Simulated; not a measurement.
Mc, configuration [Rn] 5f14 6d10 7s2 7p3 (a chosen configuration; the ground configuration is not known).

Method: Dirac Kohn-Sham, PBE, spin-unpolarised, spherical densities, finite nucleus; open shells are shared between the two j in proportion to 2j + 1; Fermi nuclear charge, rms radius 6.1 fm (estimated from 0.836 A^(1/3) + 0.57 fm); computed with a radial shooting solver on a logarithmic mesh with Libxc functionals.

Energy parts (Ry):
part                        energy
total                 -101959.6006
kinetic                150317.6203
electron-nucleus      -286744.1684
Hartree                 35953.1427
exchange-correlation    -1486.1951

Orbitals (lengths in bohr, moments of r in powers of bohr; r(max) is where P^2 peaks):
| orbital | occ. | eigenvalue (Ry) | r(max) | <r^2> | <r^4> | small-component weight |
|---|---|---|---|---|---|---|
| 1s1/2 | 2 | -15132.84 | 0.004892 | 0.0001280 | 5.250e-08 | 2.20e-01 |
| 2s1/2 | 2 | -3116.272 | 0.03282 | 0.001805 | 6.154e-06 | 5.49e-02 |
| 2p1/2 | 2 | -3047.029 | 0.02088 | 0.001141 | 3.120e-06 | 5.58e-02 |
| 2p3/2 | 4 | -2117.387 | 0.03349 | 0.002288 | 0.00001039 | 4.11e-02 |
| 3s1/2 | 2 | -840.4822 | 0.09505 | 0.01203 | 0.0002238 | 1.93e-02 |
| 3p1/2 | 2 | -804.3857 | 0.08598 | 0.01041 | 0.0001777 | 1.95e-02 |
| 3p3/2 | 4 | -578.5659 | 0.1103 | 0.01638 | 0.0004215 | 1.51e-02 |
| 3d3/2 | 4 | -519.9181 | 0.08315 | 0.01195 | 0.0002518 | 1.50e-02 |
| 3d5/2 | 6 | -482.7395 | 0.08898 | 0.01344 | 0.0003113 | 1.41e-02 |
| 4s1/2 | 2 | -243.5521 | 0.2108 | 0.05408 | 0.004190 | 7.58e-03 |
| 4p1/2 | 2 | -225.3579 | 0.2047 | 0.05209 | 0.003982 | 7.54e-03 |
| 4p3/2 | 4 | -160.4496 | 0.2489 | 0.07592 | 0.008321 | 5.85e-03 |
| 4d3/2 | 4 | -131.7443 | 0.2348 | 0.07169 | 0.007795 | 5.61e-03 |
| 4d5/2 | 6 | -121.5897 | 0.2459 | 0.07834 | 0.009256 | 5.28e-03 |
| 4f5/2 | 6 | -84.00115 | 0.2002 | 0.06643 | 0.007403 | 4.92e-03 |
| 4f7/2 | 8 | -80.98720 | 0.2049 | 0.06932 | 0.008016 | 4.78e-03 |
| 5s1/2 | 2 | -65.08575 | 0.4187 | 0.2072 | 0.05952 | 2.92e-03 |
| 5p1/2 | 2 | -56.75931 | 0.4210 | 0.2133 | 0.06395 | 2.82e-03 |
| 5p3/2 | 4 | -37.82224 | 0.5031 | 0.3062 | 0.1315 | 2.13e-03 |
| 5d3/2 | 4 | -25.58990 | 0.5175 | 0.3412 | 0.1694 | 1.88e-03 |
| 5d5/2 | 6 | -22.96228 | 0.5399 | 0.3729 | 0.2024 | 1.75e-03 |
| 5f5/2 | 6 | -8.40577 | 0.5727 | 0.4892 | 0.3886 | 1.32e-03 |
| 5f7/2 | 8 | -7.82255 | 0.5846 | 0.5124 | 0.4276 | 1.27e-03 |
| 6s1/2 | 2 | -12.79990 | 0.8204 | 0.8333 | 0.9659 | 9.10e-04 |
| 6p1/2 | 2 | -9.66572 | 0.8554 | 0.9353 | 1.240 | 8.15e-04 |
| 6p3/2 | 4 | -5.44673 | 1.045 | 1.445 | 3.003 | 5.40e-04 |
| 6d3/2 | 4 | -1.78187 | 1.218 | 2.300 | 8.489 | 3.44e-04 |
| 6d5/2 | 6 | -1.41980 | 1.289 | 2.652 | 11.53 | 2.99e-04 |
| 7s1/2 | 2 | -1.32925 | 1.817 | 4.804 | 34.76 | 1.63e-04 |
| 7p1/2 | 1 | -0.62645 | 2.086 | 7.164 | 84.05 | 1.08e-04 |
| 7p3/2 | 2 | -0.24278 | 2.884 | 15.33 | 412.2 | 4.68e-05 |

The highest occupied level is 7p3/2 at -3.303 eV. Summed over all electrons, <r^2> = 97.05 bohr^2, which gives a Langevin (diamagnetic) susceptibility term of -76.9 x 10^-6 cm^3/mol. The electron density at the nucleus is 4.61e+07 e/bohr^3.

The run behind this took 0.2 s of wall time on one thread (processor not recorded).
